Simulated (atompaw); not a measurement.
# How hard is this hafnium (Hf) PAW (atompaw) potential?

atompaw 4.2.0.5 input, output lines left out:

```
Hf 72
GGA-PBE scalarrelativistic loggrid 2001 logderivrange -8 5 326
6 6 5 4 0 0
6 0 0
6 1 0
5 2 2
0 0 0
c
c
c
c
v
v
c
c
c
v
v
c
c
v
c
2
2.30 2.20 1.70 1.25
n
n
y
-0.6
n
custom polynom gramschmidtortho sinc
bessel
1.60
2.30
2.00
2.30
2.05
2.30
```

The pseudo-atom Hamiltonian at the reference potential is diagonalised in spherical Bessel functions j_l(qr) that vanish at 20 bohr, with q² up to the cutoff. All-electron valence levels (Ry): 5s -6.0330, 6s -1.2862, 5p -3.7209, 6p -0.8832, 5d -1.2277.

Q: How do the lowest levels (Ry) of each channel move with the cutoff, and are there ghosts?

A:

| cutoff (Ry) | s #1 | s #2 | s #3 | p #1 | p #2 | d #1 | f #1 | f #2 | Σ f·Δε (mRy) |
| --- | --- | --- | --- | --- | --- | --- | --- | --- | --- |
| 8 | -5.8282 | -1.2815 | -0.5115 | -3.2116 | -0.8525 | -0.5817 | -0.3209 | -0.1776 | 4757.8 |
| 10 | -5.9653 | -1.2855 | -0.5129 | -3.5229 | -0.8751 | -0.8956 | -0.3215 | -0.1781 | 1987.4 |
| 15 | -6.0291 | -1.2859 | -0.5130 | -3.7137 | -0.8829 | -1.2038 | -0.3221 | -0.1785 | 98.9 |
| 18 | -6.0323 | -1.2861 | -0.5131 | -3.7191 | -0.8829 | -1.2253 | -0.3221 | -0.1785 | 17.0 |
| 25 | -6.0325 | -1.2862 | -0.5131 | -3.7199 | -0.8831 | -1.2272 | -0.3222 | -0.1786 | 8.3 |
| 30 | -6.0328 | -1.2862 | -0.5131 | -3.7205 | -0.8832 | -1.2273 | -0.3222 | -0.1786 | 3.4 |
| 40 | -6.0330 | -1.2862 | -0.5131 | -3.7208 | -0.8832 | -1.2277 | -0.3222 | -0.1786 | 0.5 |
| 45 | -6.0330 | -1.2862 | -0.5131 | -3.7208 | -0.8832 | -1.2277 | -0.3222 | -0.1786 | 0.5 |
| 400 | -6.0330 | -1.2862 | -0.5131 | -3.7209 | -0.8832 | -1.2277 | -0.3222 | -0.1786 | 0.0 |

Result: no extra level below or beside the all-electron valence levels (s, p, d, f tested); 10 mRy is reached at 25 Ry and 1 mRy at 35 Ry.

Timing: the atompaw run behind this took 10 s of wall time on one thread (processor not recorded).
